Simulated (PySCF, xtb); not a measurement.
Al2(mu-NH2)2(Br)4 (Al₂Br₄H₄N₂), SMILES [Br][Al]([Br])[NH2].[Br][Al]([Br])[NH2] (of the two monomers; the molecule is their bridged dimer), neutral, multiplicity 1.

xtb with GFN2-xTB at its own geometry gives an orbital gap of 6.30 eV and a dipole moment of 0.22 D.

The structure is a stationary point at B3LYP-D3(BJ)/def2-SVP. The isomer is the one that the SMILES or the coordinates give; other isomers of the formula were not compared. The values are those of a single conformer.

Problem. What does r2SCAN/def2-SVP run with PySCF give? (Estimate from the structure and the level; the computed values follow.)

Solution. gap 6.71 eV (levels -7.41 and -0.69 eV), dipole 0.00 D.
